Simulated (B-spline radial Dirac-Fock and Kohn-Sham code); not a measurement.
X-ray scattering factor of Rb²⁷⁺

System: the Rb²⁷⁺ ion, 1s2 2s2 2p6.

Input of the calculation (task.json; shells as n, l, electrons):

```json
{"items": [{
  "Z": 37,
  "q": 27,
  "cfg": [[1, 0, 2], [2, 0, 2], [2, 1, 6]],
  "A": 85,
  "rrms": 4.2036,
  "do": ["scatter"],
  "s": [0.0, 0.06, 0.07, 0.09, 0.11, 0.13, 0.16, 0.19, 0.24, 0.29, 0.35, 0.43, 0.53, 0.65, 0.79, 0.97, 1.19, 1.45, 1.78, 2.18, 2.66, 3.26, 3.99],
  "pz": [0, 0.1, 0.2, 0.3, 0.4, 0.5, 0.6, 0.8, 1.0, 1.2, 1.4, 1.6, 1.8, 2.0, 2.5, 3.0, 4.0, 5.0, 7.0, 10.0, 15.0, 20.0, 30.0, 40.0, 60.0, 100.0],
  "hv_scatter": [1000, 2000, 8047.8, 17479.3, 20000, 50000, 200000, 500000]
}]}
```

Command: `python xray_run.py task.json out`

Method: relativistic Hartree-Fock (Dirac-Fock) wave functions, averaged over the configuration. Computed with a radial atomic solver. f₀ is the Fourier transform of the spherical electron density, S the Waller-Hartree incoherent function, and s = sin θ/λ. The electron scattering factor follows from the Mott-Bethe formula f_e = 0.023934 Å⁻¹·(Z − f₀)/s².

| s (Å⁻¹) | f₀ | S | f_e (Å) |
| --- | --- | --- | --- |
| 0 | 10.000 | 0.000 | – |
| 0.06 | 9.994 | 0.007 | 179.548 |
| 0.07 | 9.991 | 0.010 | 131.924 |
| 0.09 | 9.986 | 0.017 | 79.823 |
| 0.11 | 9.978 | 0.025 | 53.449 |
| 0.13 | 9.970 | 0.035 | 38.280 |
| 0.16 | 9.954 | 0.053 | 25.285 |
| 0.19 | 9.936 | 0.074 | 17.943 |
| 0.24 | 9.898 | 0.118 | 11.262 |
| 0.29 | 9.851 | 0.171 | 7.726 |
| 0.35 | 9.784 | 0.248 | 5.317 |
| 0.43 | 9.677 | 0.371 | 3.537 |
| 0.53 | 9.515 | 0.555 | 2.342 |
| 0.65 | 9.283 | 0.816 | 1.570 |
| 0.79 | 8.965 | 1.170 | 1.075 |
| 0.97 | 8.496 | 1.684 | 0.725 |
| 1.19 | 7.854 | 2.369 | 0.493 |
| 1.45 | 7.042 | 3.208 | 0.341 |
| 1.78 | 6.004 | 4.237 | 0.234 |
| 2.18 | 4.839 | 5.333 | 0.162 |
| 2.66 | 3.685 | 6.367 | 0.113 |
| 3.26 | 2.657 | 7.267 | 0.077 |
| 3.99 | 1.914 | 7.958 | 0.053 |

f₀ starts at the number of electrons, 10, and has fallen to half at s ≈ 2.12 Å⁻¹. The sum of ⟨r²⟩ over the electrons is 0.2423 bohr². For an ion f_e diverges as s goes to zero, because of the net charge.
